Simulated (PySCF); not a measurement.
# SiAt⁺: frontier orbitals

BP86 at R = 2.421 Å; Si cc-pV(D+d)Z, At cc-pVDZ-PP with ECP60; scalar-relativistic core potentials (PySCF 2.14). State: ¹Σ⁺ (singlet), closed shell. Only the outer orbitals are listed, counted within each symmetry, core potentials removing the inner ones.

| orbital | occ. | ε (eV) | on Si (%) | main shells (%) |
| --- | --- | --- | --- | --- |
| 7σ | 2 | -26.07 | 6 | 93 At s |
| 8σ | 2 | -18.16 | 75 | 74 Si s, 19 At p |
| 9σ | 2 | -13.40 | 54 | 45 At p, 32 Si p, 21 Si s |
| 4π | 2 | -13.19 | 17 | 82 At p, 16 Si p |
| 4π | 2 | -13.19 | 17 | 82 At p, 16 Si p |
| 5π | 0 | -9.93 | 82 | 82 Si p, 16 At p |
| 5π | 0 | -9.93 | 82 | 82 Si p, 16 At p |
| 10σ | 0 | -7.03 | 69 | 65 Si p, 30 At p |

**Question.** Which are the highest filled and the lowest empty level, where do they sit, and how wide is the gap?

**Answer.** Highest filled 4π at -13.19 eV (in %: 82 At p, 16 Si p); lowest empty 5π at -9.93 eV (in %: 82 Si p, 16 At p); the gap at BP86 is 3.26 eV.

* bond order (Mayer): 2.02
* ⟨S²⟩: 0.000
* charge on Si (Mulliken, basis-dependent): 0.59
* charge on Si (Löwdin, basis-dependent): 0.49
* dipole moment (positive dipole points towards At; it is taken about the centre of mass and depends on that origin): -4.94 D

These are scalar-relativistic numbers at best; spin–orbit coupling would shift them, the dissociation energy most.
